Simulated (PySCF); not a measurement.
PySCF input for Ga(H)(Cl)2(NH3) (Cl2GaH4N), SMILES N.[GaH]([Cl])[Cl] (of its parts, which are bonded in the computed structure), neutral, multiplicity 1, C-PCM-PBE0/def2-SVP. Geometry optimised at PBE0-D3(BJ)/def2-SVP. The structure was generated by enumeration; whether it is a known compound was not checked.

```python
import numpy as np
from pyscf import gto, scf, dft
from pyscf.solvent import pcm

mol = gto.M(
    atom='''
    Ga    0.53680718   -0.10341219    0.00000000
    H     2.05540729   -0.44670620    0.00000000
    Cl   -0.37305178    0.69230148    1.82261604
    Cl   -0.37305177    0.69230149   -1.82261604
    N    -0.53686123   -1.90426077   -0.00000001
    H    -1.13484448   -1.89688238    0.82884068
    H     0.01504815   -2.76217631   -0.00000001
    H    -1.13484447   -1.89688238   -0.82884070
    ''',
    basis='def2-SVP',
    charge=0,
    spin=0,
    max_memory=1600,
    verbose=3,
)
mf = dft.RKS(mol, xc='pbe0').density_fit(auxbasis='def2-universal-jkfit')
mf.grids.level = 3
mf.conv_tol = 1e-9
mf.max_cycle = 100
mf.kernel()
res = {}
for name, eps in {'water': 78.355, 'toluene': 2.3741, 'acetonitrile': 35.688}.items():
    s = mf.PCM()
    s.with_solvent.method, s.with_solvent.eps, s.with_solvent.lebedev_order = 'C-PCM', eps, 29
    s.kernel(mf.make_rdm1())
    res[name] = (s.e_tot, eps, s.dip_moment(), s.mo_energy, s.converged)
    print(f'{name}: electrostatic solvation free energy {(s.e_tot - mf.e_tot) * 627.509474:.3f} kcal/mol')
```

It prints:

```
converged SCF energy = -2901.36429435292

WARN: PCM is an experimental feature. It is still in testing.
Features and APIs may be changed in the future.

converged SCF energy = -2901.38689700805
Dipole moment(X, Y, Z, Debye): -1.02731, -7.46218, -0.00000
water: electrostatic solvation free energy -14.183 kcal/mol

WARN: PCM is an experimental feature. It is still in testing.
Features and APIs may be changed in the future.

converged SCF energy = -2901.37670415713
Dipole moment(X, Y, Z, Debye): -0.97486, -6.82261, -0.00000
toluene: electrostatic solvation free energy -7.787 kcal/mol

WARN: PCM is an experimental feature. It is still in testing.
Features and APIs may be changed in the future.

converged SCF energy = -2901.38649073421
Dipole moment(X, Y, Z, Debye): -1.02523, -7.43620, -0.00000
acetonitrile: electrostatic solvation free energy -13.928 kcal/mol
```

The run converged.
